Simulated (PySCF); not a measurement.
# Dipole polarisabilities along the alkali metals, charge +1

Calculated with PySCF 2.14 for the ground configurations, without spin-orbit coupling: coupled response for Hartree-Fock and DFT. Mean α in bohr³, C₆ of like pairs in atomic units.

| species | α UHF | α PBE | α PBE0 | C₆ UHF | C₆ PBE | C₆ PBE0 |
| --- | --- | --- | --- | --- | --- | --- |
| Li⁺ 1s2 (aug-cc-pVTZ-DK, spin-free X2C) | 0.1196 | 0.1416 | 0.1346 | 0.02596 | 0.03314 | 0.03075 |
| K⁺ [Ar] (aug-cc-pVTZ-X2C, spin-free X2C) | 4.824 | 5.033 | 4.929 | 18.08 | 19.02 | 18.53 |
| Rb⁺ [Kr] (aug-cc-pVTZ-X2C, spin-free X2C) | 8.864 | 9.235 | 9.054 | 51.18 | 53.74 | 52.44 |
| Cs⁺ [Xe] (aug-cc-pVTZ-X2C, spin-free X2C) | 15.49 | 15.98 | 15.68 | 127.9 | 132.4 | 129.3 |
| Fr⁺ [Rn] (aug-cc-pVTZ-X2C, spin-free X2C) | 19.32 | 20.20 | 19.75 | 191.4 | 202.2 | 196.9 |

These bases were built for valence shells and polarise a noble-gas core incompletely.
